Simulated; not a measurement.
Minus the highest occupied eigenvalue as an estimate of the ionisation energy, Rn60+ to Rn79+. The LB94 potential has the -1/r tail that LDA and GGA lack but no energy functional. Method: scalar-relativistic Kohn-Sham, LB94 model potential, spin-polarised, spherical densities, finite nucleus; open shells are filled with parallel spins first (spin-orbit coupling, left out, can overturn this in heavy ions); Fermi nuclear charge, rms radius 5.6915 fm; computed with a radial shooting solver on a logarithmic mesh with Libxc functionals.

species  configuration     HOMO  -e(HOMO) (eV)  <r> (bohr)  IE, NIST (eV)    kind
Rn60+         [Ar] 3d8  3d down         6518.8       0.144           6476  theory
Rn61+         [Ar] 3d7  3d down         6676.7       0.143           6646  theory
Rn62+         [Ar] 3d6  3d down         6835.6       0.142           6807  theory
Rn63+         [Ar] 3d5    3d up         7029.1       0.141           6964  theory
Rn64+         [Ar] 3d4    3d up         7192.9       0.140           7283  theory
Rn65+         [Ar] 3d3    3d up         7357.9       0.139           7450  theory
Rn66+         [Ar] 3d2    3d up         7523.9       0.138           7630  theory
Rn67+         [Ar] 3d1    3d up         7690.7       0.137           7800  theory
Rn68+             [Ar]       3p         8460.4       0.154           8260  theory
Rn69+     [Ne] 3s2 3p5  3p down         8610.5       0.153           8410  theory
Rn70+     [Ne] 3s2 3p4  3p down         8761.0       0.152           8570  theory
Rn71+     [Ne] 3s2 3p3    3p up         8934.9       0.152           8710  theory
Rn72+     [Ne] 3s2 3p2    3p up         9087.9       0.151           9610  theory
Rn73+     [Ne] 3s2 3p1    3p up         9241.3       0.150           9780  theory
Rn74+         [Ne] 3s2       3s        10173.6       0.150          10120  theory
Rn75+         [Ne] 3s1    3s up        10335.4       0.150          10290  theory
Rn76+             [Ne]       2p          22495      0.0569          21770  theory
Rn77+     [He] 2s2 2p5  2p down          22897      0.0566          22160  theory
Rn78+     [He] 2s2 2p4  2p down          23298      0.0563          22600  theory
Rn79+     [He] 2s2 2p3    2p up          23795      0.0560          22990  theory

Reference values: NIST Atomic Spectra Database (exp. = measured, semi-emp. = semi-empirical, theory = theoretical value adopted there). Open shells are spherical and high-spin; term and fine-structure splittings are not resolved. Spin-orbit splitting is averaged out at the scalar-relativistic level.

Run times: 20 timed runs behind this took 0.11 to 0.24 s of wall time each (median 0.2 s), on one thread (processor not recorded).
